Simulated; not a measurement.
Reactions of CH₃F₂ISi (`C[Si](F)(F)I`).

Program: an electronic-structure code. Geometries: PBE0-D4/def2-TZVP. ΔE: electronic, gas phase. CCSD(T)/CBS is the MP2 limit (def2-TZVPP, def2-QZVPP) plus CCSD(T) − MP2 in def2-TZVPP, frozen cores. This one scheme is used for every species, atoms too. DFT in def2-TZVPP. No spin–orbit coupling; open shells (•) take unrestricted orbitals. Spin–orbit coupling would lower the free atoms: a little for C, F, Si; strongly for I. Elements past krypton have def2 core potentials. Bonds to I are less sure, by a few kJ/mol each and by 10 to 20 or more in all where they break to atoms, as the def2 sets lack core-valence functions. Each species was taken in one conformer, which may not be the lowest.

```csv
reaction,PBE0-D4 (eV),CCSD(T)/CBS(def2) (eV)
`C[Si](F)(F)I` + H–F → `F[Si](F)(F)I` + CH₄,-1.29,-1.36
`C[Si](F)(F)I` + `CCO` → `CCO[Si](C)(F)F` + HI,-0.34,-0.41
`C[Si](F)(F)I` + `N=C=O` → `C[Si](F)(F)N=C=O` + HI,-0.19,-0.24
`C[Si](F)(F)I` + `C=O` → `C[Si](F)(F)C=O` + HI,1.10,1.11
`C[Si](F)(F)I` → `FI` + `C[Si]F`,6.26,6.22
`C[Si](F)(F)I` → C• + 2 F• + 3 H• + I• + Si•,31.84,32.22
`C[Si](F)(F)I` + H₂ → `C[SiH](F)F` + HI,0.71,0.70
`C[Si](F)(F)I` → `F[Si]F` + `CI`,3.11,2.98
`C[Si](F)(F)I` + CH₄ → `C[Si](C)(F)I` + H–F,1.42,1.46
`C[Si](F)(F)I` + HCl → `F[Si](F)(Cl)I` + CH₄,-0.84,-0.84
```

Largest T1 diagnostic: 0.018, for `N=C=O`.

Wall-clock times of runs on species here (2 to 15 atoms): PBE0-D4/def2-TZVPP single point (20 runs), 0.05 to 5.5 s each on 2 to 4 threads, plus one NVIDIA H100 GPU for one of the runs; PBE0-D4/def2-TZVP vibrational analysis (17 runs), 0.15 s to 3.6 min each on 2 to 4 threads. They ran on various AMD EPYC and Arm Neoverse processors (where recorded). Some hosts and some GPUs were shared, and the program was a development build.
